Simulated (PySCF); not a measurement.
## Sg⁸⁷⁺: ionisation energy

Sg⁸⁷⁺ [Ar] 3d1 (2D) → Sg⁸⁸⁺ [Ar] (1S), as a difference of total energies. Computed with PySCF 2.14 in an even-tempered Gaussian basis (16 s from 34 bohr⁻², ratio 2.5; 13 p from 44 bohr⁻², ratio 2.5; 7 d from 44 bohr⁻², ratio 2.5; 4 f from 150 bohr⁻², ratio 2.7; 3 g from 230 bohr⁻², ratio 2.7), with the spin-free X2C one-electron Hamiltonian (Gaussian nucleus). Correlated levels: outer shells: [Ne] frozen; virtual orbitals above 40 to 60 times the deepest correlated orbital energy dropped. The calculations carry no spin-orbit coupling.

```json
{"method": "UHF", "ionisation energy (eV)": "12758.1"}
{"method": "LDA", "ionisation energy (eV)": "12756.9"}
{"method": "PBE", "ionisation energy (eV)": "12760.3"}
{"method": "PBE0", "ionisation energy (eV)": "12760.2"}
{"method": "r2SCAN", "ionisation energy (eV)": "12761.5"}
{"method": "r2SCANh", "ionisation energy (eV)": "12761.3"}
{"method": "M06-L", "ionisation energy (eV)": "12760.4"}
{"method": "MP2 (outer shells)", "ionisation energy (eV)": "12758.1"}
{"method": "SCS-MP2 (outer shells)", "ionisation energy (eV)": "12758.0"}
```

A first-order spin-orbit estimate (lowest level to lowest level, LS coupling) adds 241.1 eV.

Breit and QED terms and the two-electron picture change are absent.

First order in ζ underestimates the shift of j = l − 1/2 levels at high Z.

For comparison: 12990 ± 250 eV (theoretical estimate listed by NIST; NIST Atomic Spectra Database, ionization energies).
